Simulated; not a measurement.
The numbers below are computed, except where a source is named.
All-electron atom: As11+ in [Ne] 3s2 3p4 3d4 4s2 (not the ground configuration).

Code: a radial shooting solver on a logarithmic mesh with Libxc functionals. Model: Dirac Kohn-Sham, BLYP, spin-unpolarised, spherical densities, point nucleus; open shells are shared between the two j in proportion to 2j + 1.

Energy parts (Ry):
part                        energy
total                  -4387.93141
kinetic                 4491.48449
electron-nucleus      -10058.03464
Hartree                 1323.00667
exchange-correlation    -144.38792

Orbitals (lengths in bohr, moments of r in powers of bohr):
| orbital | occ. | eigenvalue (Ry) | <r^2> | <r^4> | <1/r> | <r> |
|---|---|---|---|---|---|---|
| 1s1/2 | 2 | -887.6143 | 0.002786 | 0.00001999 | 33.47 | 0.04549 |
| 2s1/2 | 2 | -135.2120 | 0.04806 | 0.003985 | 7.439 | 0.2018 |
| 2p1/2 | 2 | -123.7051 | 0.03712 | 0.002767 | 7.400 | 0.1740 |
| 2p3/2 | 4 | -121.0003 | 0.03856 | 0.002963 | 7.186 | 0.1776 |
| 3s1/2 | 2 | -36.12956 | 0.3443 | 0.1794 | 2.632 | 0.5492 |
| 3p1/2 | 1.33333 | -32.20517 | 0.3419 | 0.1848 | 2.549 | 0.5434 |
| 3p3/2 | 2.66667 | -31.72798 | 0.3507 | 0.1942 | 2.501 | 0.5506 |
| 3d3/2 | 1.6 | -25.21030 | 0.3168 | 0.1806 | 2.340 | 0.5180 |
| 3d5/2 | 2.4 | -25.12337 | 0.3192 | 0.1831 | 2.328 | 0.5201 |
| 4s1/2 | 2 | -14.94317 | 1.585 | 3.514 | 1.183 | 1.189 |

The highest occupied level is 4s1/2 at -203.31 eV. The density falls to 0.001 e/bohr^3 at r = 2.29 bohr.

Time and hardware: the run behind this took 0.08 s (wall time) on one thread (processor not recorded).
